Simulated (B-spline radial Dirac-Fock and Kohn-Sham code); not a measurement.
Model: Dirac-Fock ΔSCF + Breit + QED. Program: a radial finite-basis atomic code. No correlation.

**Question.** Identify the element and charge state from the binding energies below (tabulated ground configuration; the least bound level is included).

```
level  binding energy (eV)
   1s             165676.5
3p1/2               9187.9
3d5/2               6228.6
4p1/2               3128.6
4p3/2               2590.1
5p3/2               1179.6
   5d               1008.5
```

**Answer.** Sg³¹⁺: Z = 106 with 75 electrons, [Xe] 4f14 5d7. The hydrogen-like estimate √(E/Ry) = 110.3 for the K level lies 4.3 above Z (screening lowers it, relativity raises it); the outermost level, at 1008.5 eV, fixes the charge.

Values without a named source are computed, but for edge energies of neutral atoms, which are taken from tables.
